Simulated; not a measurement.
Values are calculated unless marked as measured or tabulated.
All-electron atom: Ru VII in [Ar] 3d10 4s1.5 4p6 4d2 5s0.5 (fractional occupations, a model configuration). Code: a radial shooting solver on a logarithmic mesh with Libxc functionals. Model: Dirac Kohn-Sham, BLYP, spin-unpolarised, spherical densities, point nucleus; open shells fill j = l - 1/2 first.

Normalised radial functions P(r) = r R(r) (large component), r in bohr:

r          3d3/2
0.001308  0.0000
0.001731  0.0000
0.002272  0.0000
0.002982  0.0001
0.003946  0.0002
0.005179  0.0004
0.006798  0.0008
0.008995  0.0017
0.01181   0.0034
0.0155    0.0071
0.0205    0.0150
0.02691   0.0303
0.03533   0.0600
0.04674   0.1172
0.06135   0.2158
0.08053   0.3774
0.1066    0.6268
0.1399    0.9448
0.1836    1.2888
0.2429    1.5644
0.3188    1.6308
0.4218    1.4217
0.5537    1.0108
0.7268    0.5610
0.9616    0.2224
1.262     0.0609
1.657     0.0101
2.192     0.0008
2.877     0.0000
3.777     0.0000
4.997     0.0000
6.559     0.0000

3d3/2: eigenvalue -372.18 eV, 0 radial nodes, <r> = 0.381 bohr, 90 % of the charge inside 0.606 bohr.

Time and hardware: the calculation behind this took 0.11 s of wall time on one thread (processor not recorded).
